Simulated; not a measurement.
Species: sum formula Ga2H4Cl2 (charge 0, singlet). 
Geometry from a B3LYP-D3(BJ)/def2-TZVP optimisation:
```
Cl
Ga 1 2.3889
H 2 1.5517 1 106.10
H 2 1.5517 3 133.87 1 132.67
Ga 1 2.3889 2 90.11 3 -106.74
H 5 1.5517 1 106.10 2 -106.74
H 5 1.5517 6 133.87 1 132.67
Cl 5 2.3889 6 106.10 7 132.67
```
Charge 0, spin multiplicity 1.

Basis-set convergence of Hartree-Fock and CCSD correlation energies (hartree) with the program. Cores are frozen in the correlated levels unless marked. Spin-orbit coupling is left out. The frozen core is the preceding noble-gas configuration, with the filled d and f shells of earlier blocks. Non-relativistic.

```
basis       functions        E(HF)  E(corr, CCSD)
----------  ---------  -----------  -------------
def2-SVP          120  -4767.16471       -0.46543
def2-TZVPP        236   (withheld)     (withheld)
```

Task: What belongs in the gaps?

Result: 
- def2-TZVPP, E(HF): -4767.97287
- def2-TZVPP, E(corr, CCSD): -0.61461
